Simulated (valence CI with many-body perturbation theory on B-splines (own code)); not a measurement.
**Mt²⁷⁺: magnetic and hyperfine properties of the levels**

Computed by configuration interaction combined with many-body perturbation theory (CI+MBPT): four valence electrons over a frozen Dirac-Fock core [Xe] 4f14 5d10, radial functions for each j: 7 s, 7 p, 7 d, 7 f, 4 g, 2 h, with the one-electron correlation potential Σ1, the two-electron term Σ2, the three-electron term Σ3, Breit, model QED; selected CI, second order for the rest, scaled by the run's own slope (own B-spline code, finite nucleus).

The last digits are not significant, and no measured levels were compared; by estimate large intervals hold to a few tenths of a per cent, small ones and those within an open d or f shell to about a per cent. The start configuration was taken from a lighter ion of the sequence.

A/g_I is the dipole constant over the nuclear g factor μ/I (μ in nuclear magnetons, uniformly magnetised nucleus), B/Q the quadrupole constant per barn. Both hold the static response of the core; the bare values leave it out. Large factors of s and p1/2 electrons are usually good to 5 to 10 %; those of open d and f shells near neutrality can be off by tens of per cent, and small factors of p3/2, d and f electrons come from cancelling terms and can be off by a factor of two or in sign, in half-filled shells by more. B is blank for J = 1/2, where it vanishes, and for nearly pure S terms. Energies count from the lowest level. Levels with J = 0 are left out.

Levels are named by their leading jj configuration (3d3/2^4 stands for four electrons in 3d with j = 3/2), which in mixed levels can hold well under half, so a name can repeat and another be missing. Letters in brackets count levels of one name in rising energy.

```
                     Level  E (cm⁻¹)      g  A/g_I (MHz)  A/g_I bare  B/Q (MHz/b)  B/Q bare
          (5f5/2^3 6s) J=4       0.0  0.669      -147000     -140000          992       823
             (5f5/2^4) J=4      8877  0.753         6080        4930        -4050     -3010
          (5f5/2^3 6s) J=5     11748  0.945       137000      131000          716       589
          (5f5/2^3 6s) J=1     27646  0.374      -372000     -355000         -170      -142
             (5f5/2^4) J=2     28035  0.852         5060        5000         3660      2810
      (5f5/2^3 6s) J=2 [a]     32588  1.158       341000      325000          894       645
        (5f5/2^2 6s^2) J=4     39139  0.830         3960        4270         5690      4480
      (5f5/2^3 6s) J=2 [b]     42565  0.546      -226000     -216000         -952      -725
          (5f5/2^3 6s) J=3     49578  1.048       227000      217000          936       725
   (5f5/2^3 5f7/2) J=5 [a]     51246  0.938         3830        3860        -3080     -2350
(5f5/2^2 5f7/2 6s) J=6 [a]     53461  1.070       103000       98700         2450      1670
        (5f5/2^2 6s^2) J=2     54068  0.788         4010        4000        -3090     -2380
(5f5/2^2 5f7/2 6s) J=5 [a]     56538  0.947       -59300      -55700         1320       849
   (5f5/2^3 5f7/2) J=4 [a]     64291  0.975         3400        4070        -4540     -3320
   (5f5/2^3 5f7/2) J=1 [a]     66795  0.231        13000        9290          961       684
(5f5/2^2 5f7/2 6s) J=4 [a]     67704  0.967       -75900      -71200        -2690     -2140
   (5f5/2^3 5f7/2) J=6 [a]     68528  0.984         3280        3790         -410      -448
(5f5/2^2 5f7/2 6s) J=2 [a]     70701  1.357       166000      159000        -3080     -2500
(5f5/2^2 5f7/2 6s) J=3 [a]     71605  1.100        74600       71800        -4650     -3600
   (5f5/2^3 5f7/2) J=3 [a]     72802  1.025         2850        3750        -2610     -1950
(5f5/2^2 5f7/2 6s) J=5 [b]     73250  1.062       108000      103000        -1610     -1230
       (5f5/2^3 5f7/2) J=7     73550  0.999         3080        3770         3020      1970
   (5f5/2^3 5f7/2) J=2 [a]     74049  0.754         6260        5310        -2280     -1580
(5f5/2^2 5f7/2 6s) J=7 [a]     74902  1.105        91200       87700         6380      4490
   (5f5/2^3 5f7/2) J=3 [b]     75684  1.004         3130        3640         3160      2410
       (5f5/2^3 5f7/2) J=8     76740  1.010         2970        3760         6660      4470
   (5f5/2^3 5f7/2) J=2 [b]     80873  1.363        -1380        1690        -1610     -1460
(5f5/2^2 5f7/2 6s) J=1 [a]     81835  1.001      -259000     -245000        -2420     -1800
(5f5/2^2 5f7/2 6s) J=6 [b]     82198  0.932       -81000      -76300         6930      5070
(5f5/2^2 5f7/2 6s) J=4 [b]     83015  1.139       131000      125000        -2160     -1780
(5f5/2^2 5f7/2 6s) J=2 [b]     83712  1.119        35500       34800         -596      -438
(5f5/2^2 5f7/2 6s) J=3 [b]     85899  1.015        24600       24000          569       434
   (5f5/2^3 5f7/2) J=5 [b]     86662  1.051         2540        3390         2220      1380
(5f5/2^2 5f7/2 6s) J=4 [c]     86717  1.119       140000      133000         1100       773
    (5f5/2^2 5f7/2 6s) J=8     88783  1.123        97400       93700        10500      7430
(5f5/2^2 5f7/2 6s) J=3 [c]     92182  1.055       -10300       -8860          321       124
    (5f5/2 5f7/2 6s^2) J=5     93586  1.058         2610        3380         6230      4390
(5f5/2^2 5f7/2 6s) J=2 [c]     95717  1.144        90300       86900         -148      -121
```

The calculation behind this took 4.1 min (wall time) on one thread of Intel Xeon at 2.3 GHz. The host was shared with other jobs.
